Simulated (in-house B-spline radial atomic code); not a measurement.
Whole-atom quantities along the 75-electron series, configuration 1s2 2s2 2p6 3s2 3p6 3d10 4s2 4p6 4d10 4f14 5s2 5p6 5d3/2(4) 5d5/2(3). Breit and QED terms are first order and not part of the total energy; the density at the nucleus is averaged over the nuclear charge. Computed with a B-spline radial code for spherical atoms: Dirac-Hartree-Fock, jj configuration that fills j = l - 1/2 first, finite nuclei.

```csv
ion,Z,E/Z² (Eh),Σ<r²> (bohr²),n(0)/Z³ (bohr⁻³),Lamb diamagnetic shielding (ppm),repulsion over attraction,Breit energy (eV),self-energy (eV),vacuum polarisation (eV)
Ir2+,77,-3.0099,42.005,3.6357,10314.3,0.14695,527.26,444.58,-83.672
Pt3+,78,?,?,?,?,?,?,?,?
Au4+,79,-3.0495,33.496,3.9449,10738.1,0.14465,577.05,491.74,-95.284
Hg5+,80,-3.0692,30.564,4.1091,10952.9,0.14343,603.25,516.91,-101.63
Tl6+,81,-3.0888,28.13,4.2876,11169.9,0.14216,630.34,543.19,-108.39
Pb7+,82,-3.1084,26.059,4.4712,11389.3,0.14087,658.34,570.64,-115.56
Bi8+,83,-3.128,24.266,4.667,11611.1,0.13956,687.29,599.29,-123.18
Po9+,84,-3.1476,22.693,4.865,11835.5,0.13823,717.19,629.21,-131.26
At10+,85,-3.1671,21.297,5.1019,12062.8,0.13688,748.11,660.45,-139.91
Rn11+,86,-3.1866,20.048,5.2731,12292.5,0.13553,779.99,693.03,-148.94
Fr12+,87,?,?,?,?,?,?,?,?
Ra13+,88,-3.2256,17.901,5.7744,12762,0.13278,847,762.61,-169.02
Ac14+,89,-3.2451,16.971,6.0845,13002.2,0.1314,882.17,799.77,-180.12
Th15+,90,?,?,?,?,?,?,?,?
Pa16+,91,-3.2843,15.336,6.6866,13492.6,0.12863,955.9,879.14,-204.34
U17+,92,-3.3038,14.614,6.9182,13742.6,0.12724,994.49,921.53,-217.35
Np18+,93,-3.3235,13.945,7.3542,13998.6,0.12584,1034.44,965.95,-231.77
Pu19+,94,-3.3431,13.324,7.6175,14256.8,0.12446,1075.53,1012.38,-246.52
Am20+,95,-3.3629,12.747,8.0072,14520.6,0.12307,1118.01,1060.99,-262.58
Cm21+,96,-3.3828,12.208,8.512,14790.2,0.12166,1161.93,1111.84,-280.02
```

Problem. Fill in the row of Pt3+.

Solution. E/Z² (Eh): -3.0297; Σ<r²> (bohr²): 37.159; n(0)/Z³ (bohr⁻³): 3.7843; Lamb diamagnetic shielding (ppm): 10525.3; repulsion over attraction: 0.14583; Breit energy (eV): 551.73; self-energy (eV): 467.65; vacuum polarisation (eV): -89.3.

Problem. Fill in the row of Fr12+.

Solution. E/Z² (Eh): -3.2061; Σ<r²> (bohr²): 18.922; n(0)/Z³ (bohr⁻³): 5.522; Lamb diamagnetic shielding (ppm): 12525.7; repulsion over attraction: 0.13416; Breit energy (eV): 812.96; self-energy (eV): 727.06; vacuum polarisation (eV): -158.68.

Problem. Fill in the row of Th15+.

Solution. E/Z² (Eh): -3.2646; Σ<r²> (bohr²): 16.119; n(0)/Z³ (bohr⁻³): 6.317; Lamb diamagnetic shielding (ppm): 13245; repulsion over attraction: 0.13002; Breit energy (eV): 918.41; self-energy (eV): 838.56; vacuum polarisation (eV): -191.69.

Problem. With what power of Z does the column «Breit energy (eV)» change over this range?

Solution. A fit of the logarithm of its size against log Z from Z = 77 to 96 has slope 3.58.

Cost: 20 timed runs behind this needed 0.76 to 1.8 s of wall time each (median 1.2 s), on one thread (processor not recorded).
